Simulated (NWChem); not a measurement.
|  | SMILES | formula | geometry optimised at |
|---|---|---|---|
| A | [AlH3] | AlH3 | PBE0-D3(BJ)/def2-TZVP |
| B | C=C1CCO1 | C4H6O | B3LYP/6-31G* (spherical d) |
| C | C#CCCO | C4H6O | B3LYP/6-31G* (spherical d) |
| D | O1CC=CC1 | C4H6O | B3LYP/6-31G* (spherical d) |

Q: Rank by dipole moment, lowest first, as NWChem gives it at B3LYP/def2-TZVP. Flexible species stand in one conformer each, which need not be the lowest.

A: A (0.00 D), D (1.63 D), C (1.94 D), B (2.25 D)
